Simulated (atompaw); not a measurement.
**Logarithmic derivatives: vanadium, PAW (atompaw)**

atompaw 4.2.0.5 input, output lines left out:

```
V 23
LDA-PW scalarrelativistic loggrid 1500 logderivrange -7 5 301
4 4 3 0 0 0
4 1 0
3 2 3
0 0 0
c
c
v
v
c
v
v
v
2
2.15 1.60 2.10 1.10
n
n
y
4.9
n
custom rrkj vanderbiltortho sinc
3 0.5 ultrasoft
1.15
2.15
1.35
2.15
2.15
2.15
```

The phase is arctan(r·u′/u) with u = r·R(r), unwrapped; energies in Ry, scanned from -7 to 5 Ry. A pole is an energy at which the radial function vanishes at the test radius. The pseudo phase is shifted by a multiple of π to meet the all-electron one at the reference energy, and phase errors are pseudo minus all-electron; the curves can meet again beyond the range given. Levels narrower than the energy grid can be missing from the lists of poles.

**Question.** For each channel, where are the poles, and over which energies does the pseudopotential scatter like the atom?

**Answer.**

| channel | radius (bohr) | reference energy (Ry) | poles, all-electron | poles, pseudo | unbroken range about the reference energy with phases within 0.05 rad | phase error 1 Ry above the reference energy (rad) |
| --- | --- | --- | --- | --- | --- | --- |
| s | 2.15 | -0.36 | -5.03, 4.58 | -5.04, 3.62 | below 2.9 | -0.028 |
| p | 2.15 | -0.11 | -3.05 | -3.05, 4.91 | below 1.5 | -0.011 |
| d | 2.15 | -0.40 | 0.10 | 0.09 | below 2.3 | -0.009 |

Phases in the p channel:

```
E (Ry)  all-electron  pseudo
 -7.00         1.378   1.376
 -6.76         1.373   1.371
 -6.52         1.368   1.367
 -6.28         1.363   1.361
 -6.04         1.357   1.355
 -5.80         1.350   1.348
 -5.56         1.343   1.341
 -5.32         1.334   1.332
 -5.08         1.324   1.322
 -4.84         1.311   1.309
 -4.60         1.296   1.293
 -4.36         1.274   1.272
 -4.12         1.242   1.240
 -3.88         1.185   1.183
 -3.64         1.043   1.040
 -3.40         0.111   0.104
 -3.16        -1.448  -1.448
 -2.92        -1.648  -1.649
 -2.68        -1.720  -1.721
 -2.44        -1.761  -1.762
 -2.20        -1.792  -1.793
 -1.96        -1.817  -1.818
 -1.72        -1.841  -1.843
 -1.48        -1.866  -1.867
 -1.24        -1.892  -1.893
 -1.00        -1.921  -1.922
 -0.76        -1.954  -1.954
 -0.52        -1.993  -1.993
 -0.28        -2.041  -2.041
 -0.04        -2.100  -2.100
  0.20        -2.177  -2.178
  0.44        -2.280  -2.282
  0.68        -2.423  -2.428
  0.92        -2.625  -2.637
  1.16        -2.902  -2.928
  1.40        -3.244  -3.288
  1.64        -3.587  -3.642
  1.88        -3.866  -3.921
  2.12        -4.068  -4.120
  2.36        -4.211  -4.259
  2.60        -4.314  -4.359
  2.84        -4.391  -4.433
  3.08        -4.450  -4.491
  3.32        -4.497  -4.537
  3.56        -4.535  -4.575
  3.80        -4.567  -4.607
  4.04        -4.594  -4.634
  4.28        -4.617  -4.659
  4.52        -4.638  -4.681
  4.76        -4.656  -4.701
  5.00        -4.672  -4.720
```

The atompaw run behind this took 3 s (wall time) on one thread (processor not recorded).
